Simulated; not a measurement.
Input:

```yaml
crystal:
  periodic: [false, false, false]
  atoms:
    - { symbol: B, position_ang: [0.0, 0.0, 0.0] }
    - { symbol: Cl, position_ang: [0.0, 0.0, 2.21] }
    - { symbol: Cl, position_ang: [1.6108, 0.0, -0.93] }
    - { symbol: H, position_ang: [-1.0305, 0.0, -0.595] }
    - { symbol: P, position_ang: [0.4713, 2.0436, 0.6969] }
    - { symbol: H, position_ang: [1.5351, 1.9906, 1.636] }
    - { symbol: H, position_ang: [0.8576, 2.8446, -0.4102] }
    - { symbol: H, position_ang: [0.2896, 1.2554, 1.8353] }
basis:
  gaussian: { orbitals: "6-31G*" }
hamiltonian:
  xc: pbe
relax:
  f_tol: 0.15
  max_steps: 25
  restrain:
    - { distance: [0, 4], at: 3.11, k: 30.0 }
    - { distance: [7, 1], at: 2.57, k: 30.0 }
    - { distance: [0, 1], at: 1.86, k: 30.0 }
    - { distance: [7, 4], at: 1.42, k: 30.0 }
```

Run as:

```bash
$ dft run input.yaml --threads 1 --pin off --max-ram 2048MiB --backend cpu --events-out ev --progress --plain --runs-dir out
```

Hardware: 1 thread of Arm Neoverse V2, on a shared host.

Q: Roughly how long does this run take, and how much memory?

A: 26 s, with a peak of 0.12 GiB, for 10 ionic steps.
